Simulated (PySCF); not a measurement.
Isomers of C5H10O2SSi, mass 162.017 u with the commonest isotopes. Computed with PBE0/pcSseg-1 in PySCF (dipole) on a GFN2-xTB geometry, gas phase. One conformer each, none proved a minimum here; rigid rotors.

Question: Order these by rotational constant A, smallest first.
A. `[CH2:1]=[C:2]([O:3][CH3:4])[SiH2:5][O:6][C:7]([CH3:8])=[S:9]` with C1–C2–O3–C4 -3°, C1–C2–Si5–O6 148°, C2–Si5–O6–C7 -55°, Si5–O6–C7–C8 171°
B. `[CH2:1]=[C:2]1[C@@H:3]([OH:4])[C@H:5]([SiH3:6])[CH2:7][S@:8]1=[O:9]` with C2–C3–O4–H 59°, C1–C2–C3–O4 30°, C2–C3–C5–Si6 169°, C3–C5–C7–S8 -49°, C5–C7–S8–O9 -72°
C. `[SiH3:1][O:2][C:3](=[S:4])[O:5][CH2:6][CH:7]1[CH2:8][CH2:9]1` with Si1–O2–C3–S4 179°, O2–C3–O5–C6 179°, C3–O5–C6–C7 180°, O5–C6–C7–C8 83°
D. `[CH3:1][S:2][Si@H:3]([O:4][CH:5]=[O:6])[CH:7]1[CH2:8][CH2:9]1` with C1–S2–Si3–O4 177°, S2–Si3–O4–C5 172°, Si3–O4–C5–O6 -2°, S2–Si3–C7–C8 -166°
E. `[OH:1][CH2:2]/[CH:3]=[CH:4]/[Si@H:5]1[O:6][CH2:7][CH2:8][S:9]1` with H–O1–C2–C3 55°, O1–C2–C3–C4 5°, C3–C4–Si5–O6 144°, C4–Si5–O6–C7 138°, Si5–O6–C7–C8 -40°, O6–C7–C8–S9 45°, C7–C8–S9–Si5 -28°
F. `[CH3:1][O:2]/[CH:3]=[CH:4]/[Si@@H:5]1[O:6][CH2:7][CH2:8][S:9]1` with C1–O2–C3–C4 0°, C3–C4–Si5–O6 8°, C4–Si5–O6–C7 -135°, Si5–O6–C7–C8 39°, O6–C7–C8–S9 -45°, C7–C8–S9–Si5 30°

Answer: D (1459 MHz), C (1575 MHz), A (1620 MHz), B (1792 MHz), F (2458 MHz), E (2588 MHz).

Question: Order these by out-of-plane moment Σ m c² = (Ia + Ib − Ic)/2, smallest first.
A. `[CH3:1][Si@@H:2]1[CH:3]=[CH:4][O:5][C@H:6]1[S@@:7]([CH3:8])=[O:9]` with O5–C6–S7–C8 46°
B. `[SiH3:1][O:2][C:3](=[S:4])[O:5][CH2:6][CH:7]1[CH2:8][CH2:9]1` with Si1–O2–C3–S4 179°, O2–C3–O5–C6 179°, C3–O5–C6–C7 180°, O5–C6–C7–C8 83°
C. `[CH3:1][O:2]/[CH:3]=[CH:4]/[Si@@H:5]1[O:6][CH2:7][CH2:8][S:9]1` with C1–O2–C3–C4 0°, C3–C4–Si5–O6 8°, C4–Si5–O6–C7 -135°, Si5–O6–C7–C8 39°, O6–C7–C8–S9 -45°, C7–C8–S9–Si5 30°
D. `[CH2:1]=[C:2]([O:3][CH3:4])[SiH2:5][O:6][C:7]([CH3:8])=[S:9]` with C1–C2–O3–C4 -3°, C1–C2–Si5–O6 148°, C2–Si5–O6–C7 -55°, Si5–O6–C7–C8 171°
E. `[OH:1][CH2:2]/[CH:3]=[CH:4]/[Si@H:5]1[O:6][CH2:7][CH2:8][S:9]1` with H–O1–C2–C3 55°, O1–C2–C3–C4 5°, C3–C4–Si5–O6 144°, C4–Si5–O6–C7 138°, Si5–O6–C7–C8 -40°, O6–C7–C8–S9 45°, C7–C8–S9–Si5 -28°
F. `[CH2:1]=[C:2]1[C@@H:3]([OH:4])[C@H:5]([SiH3:6])[CH2:7][S@:8]1=[O:9]` with C2–C3–O4–H 59°, C1–C2–C3–O4 30°, C2–C3–C5–Si6 169°, C3–C5–C7–S8 -49°, C5–C7–S8–O9 -72°
G. `[CH3:1][S:2][Si@H:3]([O:4][CH:5]=[O:6])[CH:7]1[CH2:8][CH2:9]1` with C1–S2–Si3–O4 177°, S2–Si3–O4–C5 172°, Si3–O4–C5–O6 -2°, S2–Si3–C7–C8 -166°

Answer: B (20.93 u·Å²), G (27.57 u·Å²), F (42.87 u·Å²), A (68.48 u·Å²), E (70.26 u·Å²), C (71.62 u·Å²), D (125.29 u·Å²).

Question: Order these by rotational constant B, smallest first.
A. `[CH3:1][S:2][Si@H:3]([O:4][CH:5]=[O:6])[CH:7]1[CH2:8][CH2:9]1` with C1–S2–Si3–O4 177°, S2–Si3–O4–C5 172°, Si3–O4–C5–O6 -2°, S2–Si3–C7–C8 -166°
B. `[CH2:1]=[C:2]1[C@@H:3]([OH:4])[C@H:5]([SiH3:6])[CH2:7][S@:8]1=[O:9]` with C2–C3–O4–H 59°, C1–C2–C3–O4 30°, C2–C3–C5–Si6 169°, C3–C5–C7–S8 -49°, C5–C7–S8–O9 -72°
C. `[SiH3:1][O:2][C:3](=[S:4])[O:5][CH2:6][CH:7]1[CH2:8][CH2:9]1` with Si1–O2–C3–S4 179°, O2–C3–O5–C6 179°, C3–O5–C6–C7 180°, O5–C6–C7–C8 83°
D. `[OH:1][CH2:2]/[CH:3]=[CH:4]/[Si@H:5]1[O:6][CH2:7][CH2:8][S:9]1` with H–O1–C2–C3 55°, O1–C2–C3–C4 5°, C3–C4–Si5–O6 144°, C4–Si5–O6–C7 138°, Si5–O6–C7–C8 -40°, O6–C7–C8–S9 45°, C7–C8–S9–Si5 -28°
E. `[CH3:1][Si@@H:2]1[CH:3]=[CH:4][O:5][C@H:6]1[S@@:7]([CH3:8])=[O:9]` with O5–C6–S7–C8 46°
F. `[CH3:1][O:2]/[CH:3]=[CH:4]/[Si@@H:5]1[O:6][CH2:7][CH2:8][S:9]1` with C1–O2–C3–C4 0°, C3–C4–Si5–O6 8°, C4–Si5–O6–C7 -135°, Si5–O6–C7–C8 39°, O6–C7–C8–S9 -45°, C7–C8–S9–Si5 30°
G. `[CH2:1]=[C:2]([O:3][CH3:4])[SiH2:5][O:6][C:7]([CH3:8])=[S:9]` with C1–C2–O3–C4 -3°, C1–C2–Si5–O6 148°, C2–Si5–O6–C7 -55°, Si5–O6–C7–C8 171°

Answer: D (525.6 MHz), F (584.7 MHz), C (700.4 MHz), G (824.3 MHz), B (924.7 MHz), A (954.6 MHz), E (1090 MHz).

| SMILES | point group | Ia (u·Å²) | Ib (u·Å²) | Ic (u·Å²) | κ | μa (D) | μb (D) | μc (D) |
| --- | --- | --- | --- | --- | --- | --- | --- | --- |
| C=C1[C@@H](O)[C@H]([SiH3])C[S@]1=O | C1 | 281.96 | 546.52 | 742.74 | -0.56 | 1.28 | 0.65 | 1.68 |
| OC/C=C/[Si@H]1OCCS1 | C1 | 195.25 | 961.56 | 1016.29 | -0.97 | 0.14 | 1.46 | 0.88 |
| [SiH3]OC(=S)OCC1CC1 | C1 | 320.91 | 721.58 | 1000.63 | -0.63 | 2.52 | 3.43 | 0.44 |
| CS[Si@H](OC=O)C1CC1 | C1 | 346.43 | 529.43 | 820.73 | -0.20 | 1.15 | 1.69 | 0.38 |
| C=C(OC)[SiH2]OC(C)=S | C1 | 311.96 | 613.14 | 674.51 | -0.83 | 1.13 | 0.32 | 1.52 |
| C[Si@@H]1C=CO[C@H]1[S@@](C)=O | C1 | 307.67 | 463.55 | 634.26 | -0.31 | 1.55 | 2.38 | 0.01 |
| CO/C=C/[Si@@H]1OCCS1 | C1 | 205.59 | 864.37 | 926.71 | -0.96 | 1.28 | 0.34 | 0.36 |

Run times: 7 timed runs behind this (PBE0/pcSseg-1 NMR shielding; inputs of 19 atoms) needed 56 s to 1.7 min of wall time each (median 80 s), on one thread of various Arm Neoverse and Intel Xeon processors. The hosts were shared with other jobs, which can slow a run.
